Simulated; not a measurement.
Results of a calculation; reference values are marked as such.
Question: Species: Ts. Configuration: [Rn] 5f14 6d10 7s2 7p5 (a chosen configuration; the ground configuration is not known). Level of theory: scalar-relativistic Kohn-Sham, OLYP, spin-unpolarised, spherical densities, finite nucleus; Fermi nuclear charge, rms radius 6.13 fm (estimated from 0.836 A^(1/3) + 0.57 fm) (a radial shooting solver on a logarithmic mesh with Libxc functionals). Some entries of the table are withheld. Estimate them.

orbital,occ.,eigenvalue (hartree),<1/r> (bohr^-1)
1s,2,(1),211.7
2s,2,-1664.158,49.90
2p,6,-1206.675,33.37
3s,2,-451.4468,17.51
3p,6,(2),13.09
3d,10,-263.5053,11.66
4s,2,-132.3527,7.613
4p,6,-93.18964,5.986
4d,10,-67.87999,(3)
4f,14,-45.28008,4.948
5s,2,(4),3.626
5p,6,-23.05330,2.894
5d,10,-13.65823,2.480
6s,2,-7.59922,1.697
5f,14,(5),2.070
6p,6,-3.80282,1.300
6d,10,-1.15251,0.9649
7s,2,-0.90269,0.6962
7p,5,-0.21827,0.4451

Answer: 
(1) 1s eigenvalue (hartree): -7983.585
(2) 3p eigenvalue (hartree): -330.1811
(3) 4d <1/r> (bohr^-1): 5.325
(4) 5s eigenvalue (hartree): -36.26212
(5) 5f eigenvalue (hartree): -5.18367

Time and hardware: the calculation behind this took 0.22 s of wall time on one thread (processor not recorded).
